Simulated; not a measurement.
CH4AlFSi, SMILES `[F][Al]1[CH2][SiH2]1` at its PBE0-D4/def2-TZVP geometry, where that method's forces vanish. Total charge 0; spin multiplicity 1.

| atom | x (Å) | y (Å) | z (Å) |
| --- | --- | --- | --- |
| F1 | -0.280 | -1.178 | -2.857 |
| Al2 | -0.027 | -0.642 | -1.324 |
| C3 | -0.726 | 0.581 | -0.010 |
| Si4 | 0.836 | -0.266 | 0.788 |
| H5 | -1.632 | 0.110 | 0.401 |
| H6 | -0.844 | 1.663 | 0.038 |
| H7 | 1.991 | 0.671 | 0.856 |
| H8 | 0.682 | -0.939 | 2.108 |

Problem. For each bond, give half the difference of the two atoms' forces along it (eV/Å; positive pushes the atoms apart) under PBE-D4, r2SCAN-D4, B3LYP-D4, ωB97M-V in def2-TZVPP. (Best estimate.)

Solution. The program gave:
| bond | length (Å) | PBE-D4 | r2SCAN-D4 | B3LYP-D4 | ωB97M-V |
| --- | --- | --- | --- | --- | --- |
| F1–Al2 | 1.644 | 0.43 | 0.07 | 0.12 | 0.15 |
| Al2–C3 | 1.927 | -0.10 | -0.04 | 0.03 | -0.07 |
| Al2–Si4 | 2.312 | -0.12 | -0.01 | 0.07 | -0.04 |
| C3–Si4 | 1.948 | 0.11 | 0.06 | 0.18 | 0.04 |
| C3–H5 | 1.101 | 0.10 | 0.00 | -0.08 | -0.04 |
| C3–H6 | 1.089 | 0.09 | -0.01 | -0.07 | -0.06 |
| Si4–H7 | 1.489 | 0.07 | -0.02 | -0.11 | -0.11 |
| Si4–H8 | 1.489 | 0.05 | -0.02 | -0.10 | -0.12 |

B3LYP here is the variant with VWN-RPA as its local correlation; programs differ in this.

Wall-clock times of runs on this molecule (8 atoms): PBE-D4/def2-TZVPP single point, 1.5 s; PBE0-D4/def2-TZVPP single point, 1.6 s; r2SCAN-D4/def2-TZVPP single point, 2.5 s; B97M-V/def2-TZVPP single point, 4.4 s; PBE0-D4/def2-TZVP relaxation, 18 s; PBE0-D4/def2-TZVP vibrational analysis, 54 s. They ran on 2 threads of Intel Xeon 6975P-C. The hosts were shared with other jobs. The program was a development build.
